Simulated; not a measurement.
Reactions of `[F][Ge]([F])([SiH3])[Cl]`.

Program: an electronic-structure code. Geometries: PBE0-D4/def2-TZVP. ΔE: electronic, gas phase. CCSD(T)/CBS is the MP2 limit (def2-TZVPP, def2-QZVPP) plus CCSD(T) − MP2 in def2-TZVPP, frozen cores. Functionals use def2-TZVPP. Elements past krypton have def2 core potentials. For Br, Ga, Ge, Te outer-core shells are correlated without core-valence functions, which leaves a few kJ/mol of doubt a bond. Scalar relativity is left out up to krypton. One conformer a species, not always the lowest. Close contacts that the SMILES don't draw, and that count in the energies: S···B 2.13 Å in `BC(C)=S`; S···B 2.10 Å in `BC([SiH3])=S`.

```csv
reaction,PBE-D4 (kcal/mol),MP2/CBS(def2) (kcal/mol),ωB97M-V (kcal/mol)
`[F][Ge]([F])([SiH3])[Cl]` + `CC(=N)O` → `C/C(O)=N\[SiH3]` + `[F][GeH]([F])[Cl]`,-1.2,-6.1,-4.8
`[F][Ge]([F])([SiH3])[Cl]` + `CC(F)C=N` → `CC([SiH3])C=N` + `[F][Ge]([F])([F])[Cl]`,-15.4,-23.7,-19.1
`[F][Ge]([F])([SiH3])[Cl]` + `C=C=CCl` → `[F][Ge]([F])([Cl])[Cl]` + `C=C=C[SiH3]`,-22.9,-29.6,-28.3
`[F][Ge]([F])([SiH3])[Cl]` + `N[SiH](N)N` → `N[SiH](N)N[SiH3]` + `[F][GeH]([F])[Cl]`,-2.9,-8.2,-7.5
`[F][Ge]([F])([SiH3])[Cl]` + `C[O][Ga]([OH])[Br]` → `[OH][Ga]([Br])[O][SiH3]` + `[CH3][Ge]([F])([F])[Cl]`,-37.5,-48.4,-44.5
`[F][Ge]([F])([SiH3])[Cl]` + `CC(N)S` → `[F][Ge]([SiH3])([SH])[Cl]` + `CC(N)F`,-2.4,1.5,-1.0
`[F][Ge]([F])([SiH3])[Cl]` + `BC(C)=S` → `BC([SiH3])=S` + `[CH3][Ge]([F])([F])[Cl]`,2.7,-3.5,-1.0
`[F][Ge]([F])([SiH3])[Cl]` + `[CH3][AlH][CH2]F` → `[CH3][Ge]([F])([SiH3])[Cl]` + `F[CH2][AlH][F]`,-26.8,-30.9,-27.6
`[F][Ge]([F])([SiH3])[Cl]` + `C=C[SiH2]N` → `C=C[SiH2]N[SiH3]` + `[F][GeH]([F])[Cl]`,-2.7,-8.8,-7.4
`[F][Ge]([F])([SiH3])[Cl]` + `ClC[TeH]` → `[SiH3][Te]CCl` + `[F][GeH]([F])[Cl]`,-6.1,-10.6,-7.2
```

Q: Give the CCSD(T)/CBS values in the same order. (Best estimate.)

A: the program gave: -4.3, -20.2, -27.5, -7.0, -45.6, 0.4, -2.6, -29.8, -7.5, -8.1 kcal/mol.

Largest T1 diagnostic: 0.020, for `BC([SiH3])=S`.

Wall times of runs on species here (5 to 14 atoms): PBE-D4/def2-TZVPP single point (27 runs), 1.2 to 7 s each on 2 to 4 threads, plus one NVIDIA H100 GPU for one of the runs; PBE0-D4/def2-TZVP vibrational analysis (22 runs), 36 s to 9.2 min each on 2 to 4 threads, plus one NVIDIA H100 GPU for 3 of the runs. They ran on various AMD EPYC and Arm Neoverse processors (where recorded). Some hosts and some GPUs were shared, and the program was a development build.
